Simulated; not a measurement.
A set of 12 reactions (ligand exchange), with CCSD(T)/CBS values in kJ/mol:

| reaction | ΔE |
| --- | --- |
| `[SiH3][SiH]1[CH2][GeH2]1` + `O=C([SiH3])S` → `O=C([SiH3])S[SiH3]` + `[CH2]1[SiH2][GeH2]1` | -47.3 |
| `[SiH3][GeH2][CH2]S` + `O[Si]O` → `O[Si]O[SiH3]` + `S[CH2][GeH3]` | -76.6 |
| `FB[SiH3]` + CH₃OH → `COB[SiH3]` + H–F | -17.9 |
| `C[SiH2][SiH](F)F` + `CC(=O)O` → `C[SiH2]OC(C)=O` + `F[SiH2]F` | -101.0 |
| `[SiH3]C([SiH3])I` + `CB(O)F` → `CB(F)O[SiH3]` + `[SiH3]CI` | -76.2 |
| `[OH][Al]([F])[F]` + HBr → `[F][Al]([F])[Br]` + H₂O | -23.5 |
| `[OH][Al]([F])[F]` + `BO` → `B[O][Al]([OH])[F]` + H–F | 47.9 |
| `CC(C)BCl` + `O[SiH2][SiH3]` → `[SiH3][SiH2]OBCl` + `CCC` | -139.3 |
| `[SiH3][O][InH2]` + `BN` → `BN[SiH3]` + `[OH][InH2]` | 69.1 |
| `BC(O)=[Se]` + `CC(O)F` → `BOC(C)F` + `OC=[Se]` | -87.6 |
| `[BH2][Zn][F]` + `CC(C)(C)O` → `CC(C)(C)[O][Zn][F]` + BH₃ | -29.9 |
| `C[CH](C)[Ge][NH2]` + CH₃SH → `C[S][Ge][NH2]` + `CCC` | -120.7 |

Isolated molecules relaxed with PBE0-D4/def2-TZVP; ΔE leaves out vibrations. CCSD(T)/CBS adds triple-zeta CCSD(T) − MP2 to the extrapolated MP2 energy (def2 sets, frozen cores). This one scheme is used for every species. DFT in def2-TZVPP. B3LYP here is the variant with VWN-RPA as its local correlation; programs differ in this. def2 core potentials past Kr. For Br, Ge, I, In, Se outer-core shells are correlated without core-valence functions, which leaves a few kJ/mol of doubt a bond. Scalar relativity is left out up to krypton. One conformer a species, not always the lowest. Close contacts that the SMILES don't draw, and that count in the energies: Se···B 2.31 Å in `BC(O)=[Se]`.

Question: Give the mean, mean absolute and largest difference (level minus CCSD(T)/CBS, kJ/mol) for: PBE-D4, r2SCAN-D4, PBE0-D4, B3LYP-D4, ωB97M-V, B2PLYP, PBE, B3LYP, MP2/def2-TZVPP, SCS-MP2/def2-TZVPP, CCSD/def2-TZVPP, HF/def2-QZVPP, HF/CBS(def2), MP2/CBS(def2). (Best estimate.)

Answer: Computed: 
| level | mean | mean absolute | largest |
| --- | --- | --- | --- |
| PBE-D4 | 9.5 | 12.1 | 30.7 |
| r2SCAN-D4 | 3.3 | 6.1 | 14.8 |
| PBE0-D4 | 6.3 | 8.6 | 22.0 |
| B3LYP-D4 | 0.7 | 4.5 | -7.6 |
| ωB97M-V | 1.4 | 3.3 | 12.2 |
| B2PLYP | -1.0 | 5.2 | -9.5 |
| PBE | 9.5 | 12.8 | 31.1 |
| B3LYP | 0.6 | 8.5 | 15.1 |
| MP2/def2-TZVPP | -1.3 | 3.1 | -9.2 |
| SCS-MP2/def2-TZVPP | -3.0 | 5.6 | -11.3 |
| CCSD/def2-TZVPP | -0.3 | 3.7 | 7.0 |
| HF/def2-QZVPP | -11.2 | 17.3 | -34.9 |
| HF/CBS(def2) | -11.3 | 17.5 | -35.1 |
| MP2/CBS(def2) | -2.1 | 3.5 | -8.2 |

The largest T1 diagnostic in the set is 0.019, for `BC(O)=[Se]` (customary mark 0.02).

CCSD(T)/CBS is a level of theory with its own doubt, and the functionals carry their triple-zeta basis error, so these figures describe this set and don't rank the functionals.

Wall times of runs on species here (2 to 16 atoms): PBE-D4/def2-TZVPP single point (45 runs), 0.2 to 11 s each on 2 to 8 threads, plus one NVIDIA H100 GPU for 2 of the runs; B3LYP-D4/def2-TZVPP single point (45 runs), 0.25 to 9.6 s each on 2 to 8 threads, plus one NVIDIA H100 GPU for 2 of the runs; MP2/def2-QZVPP single point (30 runs), 6 to 53 s each on 2 to 8 threads, plus one NVIDIA H100 GPU for one of the runs; PBE0-D4/def2-TZVP vibrational analysis (37 runs), 0.8 s to 4.9 min each on 2 to 8 threads, plus one NVIDIA H100 GPU for one of the runs. They ran on various AMD EPYC, Arm Neoverse and Intel Xeon processors (where recorded). Some hosts and some GPUs were shared, so the times are rough. The program was a development build.
